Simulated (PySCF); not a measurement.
CH4S, charge +1, doublet, geometry from GFN2-xTB (a state made from the parent by changing its charge; the spin is typed, not shown lowest).

PySCF was given this input:
```python
from pyscf import gto, scf, dft

mol = gto.M(
    atom='''
C    -1.029440   -0.444307    0.048729
S     0.559078    0.332457   -0.035835
H    -1.136655   -0.999476    0.986830
H    -1.804915    0.316489   -0.027175
H    -1.141830   -1.178647   -0.756165
H     1.314798   -0.791832    0.077492
''',
    basis='sto-3g',
    charge=1,
    spin=1,
    verbose=4,
)

mf = dft.UKS(mol)
mf.xc = 'b3lyp'
mf.grids.atom_grid = (99, 590)
mf.grids.prune = None
mf.kernel()
```

Problem. What does this run give for the total energy, HOMO energy, nuclear repulsion energy, Mulliken (on the basis functions themselves) charges in atom order, number of basis functions, <S^2>?

Solution. 
| Quantity | Value |
|---|---|
| total energy | -433.543897 Ha |
| HOMO energy | -15.01 eV |
| nuclear repulsion energy | 57.1110 Eh |
| Mulliken (on the basis functions themselves) charges in atom order | C1 -0.32, S2 0.66, H3 0.18, H4 0.17, H5 0.18, H6 0.14 |
| number of basis functions | 18 |
| <S^2> | 0.752 |

These values belong to the state on which the SCF converged, which isn't shown to be the lowest.
